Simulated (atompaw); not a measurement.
What the settings do to the PAW (atompaw) potential of einsteinium

Base potential:

```json
{
  "Element": "einsteinium",
  "Generator": "atompaw 4.2.0.5",
  "Type": "PAW",
  "Functional": "PBE",
  "Relativity": "scalar-relativistic",
  "Frozen core": "[Xe] 4f14 5d10 6s2",
  "Valence charge": "19",
  "Reference configuration": "5f11 6p6 6d0 7s1.5 7p0 (charge +0.5)",
  "Partial waves": "7s (bound): rc 3.00 bohr; 7s channel at 3.45 Ry: rc 3.00 bohr; 6p (bound): rc 2.45 bohr; 7p (bound, empty): rc 2.70 bohr; 6d (bound, empty): rc 3.00 bohr; 6d channel at 0.4 Ry: rc 3.00 bohr; 5f (bound): rc 0.85 bohr; 5f channel at 4.2 Ry: rc 0.85 bohr",
  "Local potential": "troulliermartins scheme with l = 4 at 0 Ry, radius 2.65 bohr",
  "Core correction": "smooth core density matched at 2.65 bohr",
  "Augmentation charge": "besselshape compensation charge, radius 2.30 bohr; PAW radius 3.00 bohr; waves and projectors: custom rrkj vanderbiltortho"
}
```

Cutoffs, loose and tight: the cutoffs (Ry, on a coarse ladder) from which the occupation-weighted sum of valence levels, in a spherical-Bessel basis at the reference potential, stays within 10 and 1 mRy of its value at 400 Ry. They see the waves, projectors and local potential, not the compensation charge or the core. A dash means not determined.

A true bound ghost makes a file unfit for plane-wave use even where its test errors are small: the radial tests pick states by their node count and pass the ghost by.

| change | outcome | cutoff, loose | cutoff, tight | bound ghosts |
| --- | --- | --- | --- | --- |
| base | generated, no UPF (negative core plus compensation charge) | 260 Ry | over 300 Ry | s |
| augmentation besselshape compensation charge, radius 1.72 bohr; PAW radius 3.00 bohr; waves and projectors: custom rrkj vanderbiltortho | generated, no UPF (negative core plus compensation charge) | 260 Ry | over 300 Ry | s |
| local potential troulliermartins scheme with l = 4 at 0 Ry, radius 2.48 bohr | failed: atompaw: The overlap operator has at least one negative eigenvalue! | – | – | – |
| wave 7s channel at 3.45 Ry: rc 3.00 bohr becomes 7s channel at 1.03 Ry: rc 3.00 bohr | generated, no UPF (negative core plus compensation charge) | 260 Ry | over 300 Ry | s |
| augmentation besselshape compensation charge, radius 2.30 bohr; PAW radius 3.00 bohr; waves and projectors: custom polynom vanderbiltortho | failed: atompaw: The overlap operator has at least one negative eigenvalue! | – | – | – |
| reference 5f10 6p6 6d1 7s2 7p0 | generated, no UPF (negative core plus compensation charge) | 260 Ry | over 300 Ry | s |
| all radii scaled by about 1.17 (s 3.50, p 2.86, d 3.50, f 1.00 bohr); local potential troulliermartins scheme with l = 4 at 0 Ry, radius 3.08 bohr; augmentation besselshape compensation charge, radius 2.68 bohr; PAW radius 3.50 bohr; waves and projectors: custom rrkj vanderbiltortho; core correction smooth core density matched at 3.08 bohr | failed: atompaw: The overlap operator has at least one negative eigenvalue! | – | – | – |

Problem. What comes out with this change to the base: wave 5f (bound): rc 0.85 bohr becomes 5f (bound): rc 2.56 bohr?

Solution. outcome: generated; cutoff, loose: 21 Ry; cutoff, tight: 35 Ry; bound ghosts: s.

Problem. What comes out with this change to the base: core correction smooth core density matched at 1.24 bohr?

Solution. outcome: generated; cutoff, loose: 260 Ry; cutoff, tight: over 300 Ry; bound ghosts: s.

Timing: 9 timed runs behind this (3 unconverged or failed) lasted 10 to 13 s of wall time each (median 11 s), on one thread (processor not recorded).
